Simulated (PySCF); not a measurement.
F6OSi2, triplet, at the geometry of the source list (a higher spin typed on purpose: for a closed-shell molecule this is an excited state) (in this run its highest filled SCF level lies above zero, so its values depend strongly on the basis, on diffuse functions most of all); HF/STO-3G (PySCF).

Starting point, a job that works:

Here is a job for PySCF.
```python
from pyscf import gto, scf

mol = gto.Mole()
mol.atom = '''
F 
Si 1 1.571973
F  2 1.568134 1 109.699402
F  2 1.571381 3 109.575564 1 -117.613863
O  2 1.591530 3 107.435810 4 -121.631297
Si 5 1.591558 2 150.870023 3 168.602414
F  6 1.571425 5 111.782285 2 48.334073
F  6 1.572037 7 107.342635 5 121.933812
F  6 1.568110 7 109.577050 8 119.074902
'''
mol.basis = 'sto-3g'
mol.spin = 2
mol.verbose = 4
mol.build()

mf = scf.UHF(mol)
mf.kernel()
```

It converges to -1233.14027 Eh.

Edit:
```diff
-mf = scf.UHF(mol)
+mf = scf.RHF(mol)
 mf.kernel()
```

Q: What does the program do after this edit?

A: A restricted method was typed for an open shell. The run ends without an error, but with the result of another method (restricted open-shell): -1233.13813 Eh against -1233.14027 Eh for the correct input (1.35 kcal/mol). Signs: <S^2> 2.00 in place of 2.01.

Edit:
```diff
 mf = scf.UHF(mol)
+mf.max_cycles = 200
+mf.conv_tol = 1e-2
 mf.kernel()
```

Q: Predict the outcome of the edited job.

A: mf.max_cycles is no attribute (max_cycle is), and conv_tol is loose. The run ends without an error, but with the wrong result: -1233.14002 Eh against -1233.14027 Eh for the correct input (0.155 kcal/mol).

Edit:
```diff
 Si 1 1.571973
-F  2 1.568134 1 109.699402
+F  9 1.568134 1 109.699402
 F  2 1.571381 3 109.575564 1 -117.613863
```

Q: What happens when this is run?

A: Row 3 of the Z-matrix refers to an atom that comes later. The program stops before any SCF cycle: `IndexError: list index out of range`.

Edit:
```diff
 mf = scf.UHF(mol)
-mf.kernel()
+mf.kernel
+print('E =', mf.e_tot)
```

Q: What does the program do after this edit?

A: mf.kernel was named but not called. No SCF is run; the script ends without an error and prints an energy of 0.

Edit:
```diff
 Si 1 1.571973
-F  2 1.568134 1 109.699402
+F  2 1.568134 2 109.699402
 F  2 1.571381 3 109.575564 1 -117.613863
```

Q: Predict the outcome of the edited job.

A: Row 3 names one atom for both the bond and the angle. The program stops before any SCF cycle: `numpy.linalg.LinAlgError: A singular matrix detected: slice(s) [0] are singular.`.
